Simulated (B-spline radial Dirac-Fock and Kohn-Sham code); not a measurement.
## Electron momentum distribution of Bk³²⁺: Compton profiles

System: berkelium as Bk³²⁺, [Kr] 4d10 4f14 5s2 5p3.

Input of the calculation (task.json; shells as n, l, electrons):

```json
{"items": [{
  "Z": 97,
  "q": 32,
  "cfg": [[1, 0, 2], [2, 0, 2], [2, 1, 6], [3, 0, 2], [3, 1, 6], [3, 2, 10], [4, 0, 2], [4, 1, 6], [4, 2, 10], [4, 3, 14], [5, 0, 2], [5, 1, 3]],
  "A": 247,
  "rrms": 5.8153,
  "do": ["scatter"],
  "s": [0.0, 0.05, 0.1, 0.15, 0.2, 0.25, 0.3, 0.35, 0.4, 0.45, 0.5, 0.6, 0.7, 0.8, 0.9, 1.0, 1.1, 1.2, 1.4, 1.6, 1.8, 2.0, 2.5, 3.0, 3.5, 4.0, 5.0, 6.0],
  "pz": [0, 0.1, 0.2, 0.3, 0.4, 0.5, 0.6, 0.8, 1.0, 1.2, 1.4, 1.6, 1.8, 2.0, 2.5, 3.0, 4.0, 5.0, 7.0, 10.0, 15.0, 20.0, 30.0, 40.0, 60.0, 100.0],
  "hv_scatter": [1000, 8047.8, 17479.3, 20000, 30000, 100000, 200000, 500000]
}]}
```

Run with: `python xray_run.py task.json out`

Level of theory: the impulse approximation on Dirac-Fock orbitals of the configuration average with a finite nucleus; an atomic code on a B-spline grid. pz is in atomic units of momentum; subshell profiles are per electron, for a selection of subshells; open shells are spread over both j values by their weights.

```
 pz   J total   J 3d5/2   J 4d3/2   J 4f5/2   J 5p3/2
  0     3.180    0.0235    0.0529    0.0412     0.129
0.3     3.173    0.0235    0.0529    0.0412     0.129
0.4     3.166    0.0235    0.0529    0.0412     0.129
0.5     3.159    0.0235    0.0529    0.0412     0.129
0.6     3.149    0.0235    0.0529    0.0412     0.129
0.8     3.125    0.0235    0.0529    0.0412     0.128
  1     3.095    0.0235    0.0529    0.0412     0.127
1.2     3.059    0.0235    0.0529    0.0412     0.126
1.4     3.018    0.0235    0.0529    0.0412     0.123
1.6     2.972    0.0235    0.0529    0.0412     0.119
1.8     2.922    0.0235    0.0529    0.0412     0.115
  2     2.869    0.0235    0.0529    0.0412     0.109
2.5     2.730    0.0235    0.0528    0.0412    0.0907
  3     2.590    0.0235    0.0525    0.0412    0.0695
  4     2.342    0.0235    0.0512    0.0410    0.0335
  5     2.135    0.0235    0.0481    0.0404    0.0174
  7     1.720    0.0233    0.0363    0.0367    0.0144
 10     1.120    0.0222    0.0158    0.0255   0.00508
 15    0.5769    0.0175   0.00291   0.00934   0.00171
 20    0.3326    0.0114   0.00226   0.00285  0.000979
 30    0.1357   0.00344   0.00123  0.000269  0.000133
 40   0.06634  0.000911  0.000392  3.23e-05  0.000115
 60   0.02216  7.59e-05  3.84e-05  1.01e-06  4.27e-05
100  0.005443  1.61e-06  1.06e-06    < 1e-6  3.52e-06
```

J(0) = 3.180. The 5s1/2 subshell gives the largest part, 12 %.

Mean momentum ⟨p⟩ by subshell (a.u.): 1s1/2 124, 2s1/2 43.9, 2p1/2 56.7, 2p3/2 44.0, 3s1/2 21.6, 3p1/2 25.6, 3p3/2 21.9, 3d3/2 26.2, 3d5/2 25.1, 4s1/2 11.7, 4p1/2 13.2, 4p3/2 11.7, 4d3/2 13.2, 4d5/2 12.7, 4f5/2 14.1, 4f7/2 13.9, 5s1/2 6.78, 5p1/2 7.38, 5p3/2 6.80.
